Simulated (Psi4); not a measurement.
The Psi4 input:
```
memory 2 GB

molecule mol {
0 3
  S    -1.458793    0.087197    0.139066
  C    -0.017193   -0.124188   -0.584844
  S     1.465240   -0.040627    0.080250
}

set basis aug-cc-pvdz
set reference uks

energy('tpss')
print_variables()
```

Problem. What does this run give for the number of basis functions, <S^2>, total energy, dipole moment, nuclear repulsion energy?

Solution. 
```yaml
number_of_basis_functions: 77
"<S^2>": 2.006
total_energy: -834.463853 Ha
dipole_moment: 0.37 D
nuclear_repulsion_energy: 108.7258 Eh
```

These values belong to the state on which the SCF converged, which isn't shown to be the lowest.

Problem. Roughly what does it cost on one core?

Solution. roughly 16 core-seconds.
